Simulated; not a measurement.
A nudged elastic band was laid between two geometries of BCl3 + H2 (6 atoms, charge 0, multiplicity 1).

Theory: RKS PBE-D4/def2-SVP.

* movable images: 5
* climbing image: yes
* spring: 5.0 eV/Å²
* optimiser: quadratic models (default)
* start path: through a guess of the saddle point
* force threshold: 0.05 eV/Å
* iteration limit: 60
* end points: relaxed

First end point:

```xyz
6
Properties=species:S:1:pos:R:3
B -0.011 0.570 0.053
Cl -0.017 0.927 1.770
Cl 1.510 0.425 -0.805
Cl -1.525 0.367 -0.805
H 0.106 -2.640 0.638
H 0.054 -2.320 1.335
```

Last end point:

```xyz
6
Properties=species:S:1:pos:R:3
B 0.022 -0.426 -0.627
Cl 0.004 -0.068 2.582
Cl 1.522 0.418 -0.944
Cl -1.519 0.338 -0.952
H 0.051 -1.580 -0.267
H 0.039 -1.352 2.395
```

Question: Which bonds break or form, and what moves?

Answer: Bonds broken: B1–Cl2, H5–H6. Bonds formed: B1–H5, Cl2–H6. BCl3 + H2 becomes BCl2H + ClH.

Question: What energy profile does the band end with?

Answer: The run converged. The highest image is number 3 of 0 to 6, 1.29 eV above the first end and 0.63 eV above the last; the last end lies 0.67 eV above the first. A vibrational analysis at the climbing image gives one clearly imaginary mode, 657i cm⁻¹: a first-order saddle point. The orbitals stay closed-shell, which can raise the energy where a bond breaks towards radicals; this wasn't checked here.

```csv
image,path coordinate (Å),energy (eV),B1–Cl2 (Å),H5–H6 (Å),B1–H5 (Å)
0,0.00,0.00,1.75,0.77,3.27
1,0.73,0.07,1.76,0.77,2.62
2,1.45,0.52,1.81,0.79,1.90
3,2.18,1.29,2.13,1.08,1.31
4,2.77,0.84,2.70,1.55,1.22
5,3.37,0.68,3.21,2.02,1.21
6,3.96,0.67,3.23,2.67,1.21
```

Question: What is the geometry of the highest image?

Answer: 
```xyz
6
Properties=species:S:1:pos:R:3
B 0.017 -0.327 0.010
Cl 0.010 0.132 2.091
Cl 1.556 0.181 -0.706
Cl -1.538 0.127 -0.705
H 0.040 -1.615 0.256
H 0.033 -1.168 1.241
```

Question: What are the harmonic wavenumbers there?

Answer: 657i, 178, 210, 300, 652, 680, 761, 911, 1008, 1327, 1627, 2160 cm⁻¹.

Run time: 6.1 min on 1 thread of Arm Neoverse V1 (shared host), peak memory 0.14 GiB.
